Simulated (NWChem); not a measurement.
|  | SMILES | formula | geometry optimised at |
|---|---|---|---|
| A | [SiH2]([SiH3])[SiH2]F | Si3H7F | PBE0/def2-SVP |
| B | [OH][Al]([OH])[Br] | AlH2O2Br | B3LYP/6-31G* (spherical d) |
| C | [F][La]([CH3])[CH3] | C2H6FLa | PBE0/def2-SVP |
| D | [NH2][HfH2][NH2] | HfN2H6 | PBE0/def2-SVP |

Task: Rank by dipole moment, lowest first, as NWChem gives it at B3LYP/def2-SVP; def2 core potentials past Kr. Flexible species stand in one conformer each, which need not be the lowest.

Result: B (0.97 D), A (1.32 D), D (2.74 D), C (5.00 D)
